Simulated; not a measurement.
Species: U V. Configuration: [Xe] 4f14 5d10 5f2 6p6 7p2 (not the ground configuration).

Method: Dirac Kohn-Sham, LDA (Slater exchange, Perdew-Wang correlation), spin-unpolarised, spherical densities, finite nucleus; open shells fill j = l - 1/2 first; Fermi nuclear charge, rms radius 5.8571 fm; computed with a radial shooting solver on a logarithmic mesh with Libxc functionals.

Energy parts (eV):
total: -763108.41
kinetic: 932755.63
electron-nucleus: -1963542.84
Hartree: 280255.15
exchange-correlation: -12576.35

Orbitals (lengths in bohr, moments of r in powers of bohr; r(90%) holds 90 % of the orbital's charge):
orbital,occ.,eigenvalue (eV),<1/r>,r(90%),small-component weight
1s1/2,2,-115614.5,122.3,0.0253,1.27e-01
2s1/2,2,-21639.83,30.94,0.0895,3.00e-02
2p1/2,2,-20897.52,30.94,0.0775,3.02e-02
2p3/2,4,-17074.81,22.78,0.0910,2.55e-02
3s1/2,2,-5502.500,11.26,0.218,1.03e-02
3p1/2,2,-5158.827,11.18,0.209,1.03e-02
3p3/2,4,-4278.258,9.026,0.235,8.89e-03
3d3/2,4,-3722.964,8.932,0.210,8.78e-03
3d5/2,6,-3544.088,8.497,0.217,8.44e-03
4s1/2,2,-1440.718,4.830,0.459,3.73e-03
4p1/2,2,-1284.881,4.726,0.462,3.64e-03
4p3/2,4,-1055.006,3.980,0.513,3.11e-03
4d3/2,4,-803.7648,3.803,0.521,2.90e-03
4d5/2,6,-761.4510,3.649,0.537,2.77e-03
4f5/2,6,-431.0003,3.383,0.546,2.43e-03
4f7/2,8,-419.9717,3.326,0.554,2.38e-03
5s1/2,2,-361.2809,2.149,0.942,1.21e-03
5p1/2,2,-300.3920,2.040,0.987,1.12e-03
5p3/2,4,-245.4193,1.764,1.10,9.34e-04
5d3/2,4,-155.4189,1.547,1.25,7.46e-04
5d5/2,6,-147.1668,1.491,1.29,7.07e-04
5f5/2,2,-52.2474,1.044,1.91,3.70e-04
5f7/2,0,-51.1527,1.026,1.94,3.59e-04
6s1/2,0,-95.1869,0.9487,1.99,3.27e-04
6p1/2,2,-76.0473,0.8620,2.18,2.77e-04
6p3/2,4,-64.9712,0.7588,2.43,2.28e-04
6d3/2,0,-40.4358,0.5981,3.09,1.49e-04
6d5/2,0,-39.1290,0.5800,3.17,1.42e-04
7p1/2,2,-29.4451,0.4053,4.45,7.94e-05
7p3/2,0,-26.6594,0.3704,4.82,6.99e-05

The highest occupied level is 7p1/2 at -29.445 eV. The configuration is held as typed, so some empty levels lie below it. The electron density at the nucleus is 6.106e+06 e/bohr^3. The density falls to 0.001 e/bohr^3 at r = 4.58 bohr.

Timing: the calculation behind this took 0.25 s of wall time on one thread (processor not recorded).
